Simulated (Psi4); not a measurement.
Approach curve of the dimer F2 ··· F2 (SMILES FF and FF). Monomers: optimised at B3LYP-D3(BJ) (def2-TZVP), held rigid. Orientation: lowest of the rigid-body minima from ten starts at GFN2-xTB. Only R, the distance of the centres of mass, is varied, so the lowest point isn't the relaxed dimer.

- PBE/def2-TZVP, counterpoise-corrected (Psi4)
- PBE-D3(BJ)/def2-TZVP, counterpoise-corrected (Psi4)
- wB97X-D/def2-TZVP, counterpoise-corrected (Psi4)
- CCSD(T)/aug-cc-pVDZ = DF-CCSD(T)/aug-cc-pVDZ, frozen core, counterpoise-corrected run with Psi4

Interaction energies in kcal/mol; the last columns give the difference from CCSD(T):

| R / Å | PBE/def2-TZVP | PBE-D3(BJ)/def2-TZVP | wB97X-D/def2-TZVP | CCSD(T)/aug-cc-pVDZ | PBE/def2-TZVP − CCSD(T)/aug-cc-pVDZ | PBE-D3(BJ)/def2-TZVP − CCSD(T)/aug-cc-pVDZ | wB97X-D/def2-TZVP − CCSD(T)/aug-cc-pVDZ |
|---|---|---|---|---|---|---|---|
| 3.03 | 1.77 | 1.53 | 2.95 | 1.72 | 0.05 | -0.19 | 1.24 |
| 3.24 | 0.38 | 0.17 | 1.29 | 0.31 | 0.07 | -0.14 | 0.98 |
| 3.49 | -0.12 | -0.31 | 0.38 | -0.17 | 0.05 | -0.13 | 0.56 |
| 3.66 | -0.20 | -0.36 | 0.07 | -0.24 | 0.04 | -0.11 | 0.31 |
| 3.86 | -0.19 | -0.32 | -0.11 | -0.23 | 0.05 | -0.08 | 0.13 |
| 4.07 | -0.14 | -0.25 | -0.17 | -0.20 | 0.05 | -0.05 | 0.03 |
| 4.36 | -0.08 | -0.16 | -0.16 | -0.14 | 0.06 | -0.02 | -0.02 |
| 4.70 | -0.04 | -0.09 | -0.11 | -0.09 | 0.06 | 0.00 | -0.01 |
| 5.15 | -0.01 | -0.04 | -0.06 | -0.05 | 0.04 | 0.01 | 0.00 |
| 5.83 | 0.00 | -0.02 | -0.03 | -0.03 | 0.02 | 0.01 | 0.00 |
| 6.88 | 0.00 | -0.01 | -0.01 | -0.01 | 0.01 | 0.00 | 0.00 |
| 8.16 | 0.00 | 0.00 | 0.00 | 0.00 | 0.00 | 0.00 | 0.00 |

PBE/def2-TZVP is furthest from CCSD(T)/aug-cc-pVDZ at 3.24 (0.07 kcal/mol, above); its mean absolute difference over the points is 0.04 kcal/mol.

PBE-D3(BJ)/def2-TZVP is furthest from CCSD(T)/aug-cc-pVDZ at 3.03 (-0.19 kcal/mol, below); its mean absolute difference over the points is 0.06 kcal/mol.

wB97X-D/def2-TZVP is furthest from CCSD(T)/aug-cc-pVDZ at 3.03 (1.24 kcal/mol, above); its mean absolute difference over the points is 0.27 kcal/mol.
